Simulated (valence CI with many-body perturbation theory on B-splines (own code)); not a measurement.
Level structure of Md XCVII

Level of theory: relativistic CI+MBPT: three valence electrons over a frozen Dirac-Fock core [He], a basis of 9 s, 9 p, 8 d, 6 f, 3 g, 1 h functions for each j, with the one-electron correlation potential Σ1, the two-electron term Σ2, the three-electron term Σ3, Breit, model QED; selected CI, second order for the rest, scaled by the run's own slope (own B-spline code, finite nucleus).

No measured spectrum was set against this ion. As an estimate, large intervals hold to a few tenths of a per cent, small ones and those within an open d or f shell to about a per cent.

Levels 1 to 43 of 43, with energies above the lowest level, (2s^2 2p1/2) J=1/2. "Leading %" is the weight of the configuration and term that name the level; weights of strongly mixed levels are sums over their largest components and can fall short, so below about 35 % the name and the second component can differ from the true leading terms, or belong to a minority configuration. In the jj column 3d3/2^4 stands for four electrons in 3d with j = 3/2. Lifetimes count E1, E2, E3, M1 and M2 decay at the calculated energies, and are blank where another channel may lead or the interval is too uncertain; long ones can be off by a factor of two.

```
No.  Configuration  Term    J  E (× 10³ cm⁻¹)  Leading %  Lifetime      g  Second component              Leading jj
  1          2s²2p   ²P°  1/2            0.00        100            0.558                        2s^2 2p1/2 (100 %)
  2          2s2p²    ⁴P  1/2          3858.5         46   17.2 ps  1.922     33 % 2s2p² ²S      2s 2p1/2^2 (100 %)
  3          2s²2p   ²P°  3/2           52755         99    346 fs  1.263                         2s^2 2p3/2 (99 %)
  4          2s2p²    ⁴P  3/2           55453         89    218 fs  1.575      8 % 2s2p² ²D  2s 2p1/2 2p3/2 (100 %)
  5          2s2p²    ²D  5/2           55784         66   18.5 ps  1.253     34 % 2s2p² ⁴P  2s 2p1/2 2p3/2 (100 %)
  6          2s2p²    ²D  3/2           56787         60   2.91 fs  0.942     40 % 2s2p² ²P  2s 2p1/2 2p3/2 (100 %)
  7          2s2p²    ²P  1/2           56810         67   2.78 fs  1.275     33 % 2s2p² ⁴P  2s 2p1/2 2p3/2 (100 %)
  8            2p³   ²P°  3/2           60696         50   3.88 fs  1.268      27 % 2p³ ²D°    2p1/2^2 2p3/2 (99 %)
  9          2s2p²    ⁴P  5/2          108380         66   11.8 fs  1.386     34 % 2s2p² ²D      2s 2p3/2^2 (100 %)
 10          2s2p²    ²S  1/2          109780         67   3.62 fs  1.886     21 % 2s2p² ⁴P      2s 2p3/2^2 (100 %)
 11          2s2p²    ²P  3/2          109790         57   1.87 fs  1.136     33 % 2s2p² ²D      2s 2p3/2^2 (100 %)
 12            2p³   ⁴S°  3/2          112780         56   1.90 fs  1.404      44 % 2p³ ²D°   2p1/2 2p3/2^2 (100 %)
 13            2p³   ²D°  5/2          112910        100   1.95 fs  1.122                     2p1/2 2p3/2^2 (100 %)
 14            2p³   ²P°  1/2          113700        100   1.85 fs  0.558                     2p1/2 2p3/2^2 (100 %)
 15            2p³   ²P°  3/2          166170         50   1.27 fs  1.259      28 % 2p³ ²D°         2p3/2^3 (100 %)
 16          2s²3s    ²S  1/2          186020         98    654 as  1.958                            2s^2 3s (98 %)
 17          2s²3p   ²P°  1/2          187210         97   16.5 fs  0.629                         2s^2 3p1/2 (97 %)
 18         2s2p3s   ⁴P°  1/2          188560         86    720 as  2.342   13 % 2s2p3s ²P°      2s 2p1/2 3s (99 %)
 19         2s2p3s   ⁴P°  3/2          188830         57    661 as  1.475   43 % 2s2p3s ²P°     2s 2p1/2 3s (100 %)
 20         2s2p3s   ²P°  1/2          189310         96    774 as  0.600                        2s 2p1/2 3s (99 %)
 21         2s2p3p    ⁴D  1/2          189550         72   1.13 fs  0.214    22 % 2s2p3p ²P  2s 2p1/2 3p1/2 (100 %)
 22         2s2p3p    ⁴D  3/2          189810         38    446 as  1.030    36 % 2s2p3p ²D  2s 2p1/2 3p1/2 (100 %)
 23         2s2p3p    ⁴P  1/2          190540         44    746 as  1.846    32 % 2s2p3p ²S   2s 2p1/2 3p1/2 (99 %)
 24          2p²3s    ⁴P  1/2          193030         44    798 as  1.960     32 % 2p²3s ²S       2p1/2^2 3s (98 %)
 25          2p²3p   ²P°  1/2          193920         47    292 as  0.621    37 % 2p²3p ⁴D°    2p1/2^2 3p1/2 (98 %)
 26          2s²3p   ²P°  3/2          202800         99   11.2 fs  1.303                         2s^2 3p3/2 (99 %)
 27          2s²3d    ²D  3/2          203450         98    139 as  0.769                         2s^2 3d3/2 (98 %)
 28         2s2p3p    ⁴P  3/2          205330         32   2.10 fs  1.375    26 % 2s2p3p ⁴D  2s 2p1/2 3p3/2 (100 %)
 29         2s2p3p    ²D  5/2          205620         43   10.8 fs  1.275    40 % 2s2p3p ⁴D   2s 2p1/2 3p3/2 (99 %)
 30         2s2p3p    ²D  3/2          205710         42    966 as  1.211    26 % 2s2p3p ²P  2s 2p1/2 3p3/2 (100 %)
 31         2s2p3p    ²P  1/2          205740         45    579 as  1.347    22 % 2s2p3p ²S  2s 2p1/2 3p3/2 (100 %)
 32         2s2p3d   ⁴F°  3/2          205880         66    500 as  0.582   15 % 2s2p3d ²D°  2s 2p1/2 3d3/2 (100 %)
 33         2s2p3d   ²F°  5/2          206170         39    922 as  0.958   36 % 2s2p3d ⁴F°  2s 2p1/2 3d3/2 (100 %)
 34         2s2p3d   ²P°  3/2          206340         30    122 as  1.084   26 % 2s2p3d ²D°  2s 2p1/2 3d3/2 (100 %)
 35         2s2p3d   ⁴D°  1/2          206380         51    113 as  0.457   43 % 2s2p3d ²P°  2s 2p1/2 3d3/2 (100 %)
 36          2s²3d    ²D  5/2          207040         98    173 as  1.172                         2s^2 3d5/2 (98 %)
 37         2s2p3d   ⁴P°  5/2          209510         32    173 as  1.280   31 % 2s2p3d ⁴D°  2s 2p1/2 3d5/2 (100 %)
 38          2p²3p   ²P°  3/2          209610         27    547 as  1.272    16 % 2p²3p ⁴D°    2p1/2^2 3p3/2 (82 %)
 39         2s2p3d   ²F°  7/2          209790         43    175 as  1.189   34 % 2s2p3d ⁴F°  2s 2p1/2 3d5/2 (100 %)
 40         2s2p3d   ²F°  5/2          209920         43    173 as  1.066   28 % 2s2p3d ²D°  2s 2p1/2 3d5/2 (100 %)
 41         2s2p3d   ²P°  3/2          210040         33    196 as  1.171   24 % 2s2p3d ²D°   2s 2p1/2 3d5/2 (83 %)
 42          2p²3d    ²D  3/2          210180         44    872 as  0.768     31 % 2p²3d ⁴F    2p1/2^2 3d3/2 (99 %)
 43          2p²3d    ²D  5/2          213830         38    174 as  1.172     17 % 2p²3d ⁴D    2p1/2^2 3d5/2 (99 %)
```

The ionisation energy to 2s² ¹S0 of the next ion comes out as 40133 eV (NIST: 40100 ± 400 eV (theoretical)). All 43 levels together are meant to be complete up to 213970 × 10³ cm⁻¹.

The run behind this took 8.4 s on one thread of Arm Neoverse V2. The host was shared with other jobs.
